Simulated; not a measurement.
Coupled-cluster run, CH8GeSi2 (`[CH3][GeH]1[SiH2][SiH2]1`).

```yaml
crystal:
  periodic: [false, false, false]
  atoms:
    - {symbol: C, position_ang: [-1.178044, 1.543453, -0.848079]}
    - {symbol: Ge, position_ang: [-0.698538, 0.148799, 0.436228]}
    - {symbol: Si, position_ang: [1.577549, -0.243530, 1.021610]}
    - {symbol: Si, position_ang: [0.440836, -1.822290, -0.266538]}
    - {symbol: H, position_ang: [-2.129158, 1.300127, -1.322093]}
    - {symbol: H, position_ang: [-1.263656, 2.503461, -0.338610]}
    - {symbol: H, position_ang: [-0.407454, 1.616072, -1.615087]}
    - {symbol: H, position_ang: [-1.724630, -0.034240, 1.565218]}
    - {symbol: H, position_ang: [1.931913, -0.557414, 2.428740]}
    - {symbol: H, position_ang: [2.624377, 0.561204, 0.340572]}
    - {symbol: H, position_ang: [0.826954, -1.937734, -1.696515]}
    - {symbol: H, position_ang: [0.076952, -3.132910, 0.328453]}
basis:
  gaussian: {orbitals: def2-TZVPP}
correlation: {method: ccsd_t}
```

```sh
$ dft run in.yaml --threads 4 --pin off --events-out ev --progress --plain --max-ram 10444MiB
```

Output of the program, abridged:

```
Functional definition: HF
1593 factors; integrals over basis functions are off by at most 9.6e-4 eV
mean field evaluation 1: about -73352.3171 eV, gradient 2.6e1 eV
mean field evaluation 2: about -73352.5589 eV, gradient 2.7e1 eV
mean field evaluation 4: about -73355.1642 eV, gradient 3.7e0 eV
mean field evaluation 8: about -73355.2226 eV, gradient 2.5e-1 eV
mean field -73355.22285768 eV, -2695.7547180637 hartree, gradient 4.6e-6 eV, S^2 0.000000; 0 other end points of the search recorded, 0 dependent functions left out
20 core orbitals not correlated: weight in the atoms' cores, before any rotation towards them, 1.000 or more for the frozen orbitals, at most 0.000 for the correlated occupied ones
reference -73355.22285768 eV, -2695.7547180637 hartree; 17, 17 occupied and 238, 238 virtual orbitals, 1593 factors
second order -18.62854361 eV of doubles, -0.00000000 eV of singles
cycle   1  -19.41046084 eV  change   -7.8e-1 eV  update   1.1e-1
cycle   2  -20.06427801 eV  change   -6.5e-1 eV  update   3.3e-2
cycle   3  -20.13569876 eV  change   -7.1e-2 eV  update   1.4e-2
cycle   4  -20.12999226 eV  change    5.7e-3 eV  update   3.8e-3
cycle   5  -20.12881339 eV  change    1.2e-3 eV  update   1.4e-3
cycle   6  -20.12818305 eV  change    6.3e-4 eV  update   4.6e-4
cycle   7  -20.12816220 eV  change    2.1e-5 eV  update   1.6e-4
cycle   8  -20.12821565 eV  change   -5.3e-5 eV  update   5.8e-5
cycle   9  -20.12822324 eV  change   -7.6e-6 eV  update   2.0e-5
perturbative correction -0.83181294 eV, -0.0305685618 hartree
Total energy: -73376.18289386 eV, -2696.5249851863 hartree
```

Hardware: 4 threads of an Arm Neoverse V1 on a shared host. Wall time 3.8 min, peak host memory 6.9 GiB.

Correlation energy per correlated electron: -0.616 eV. T1 diagnostic: 0.0124.
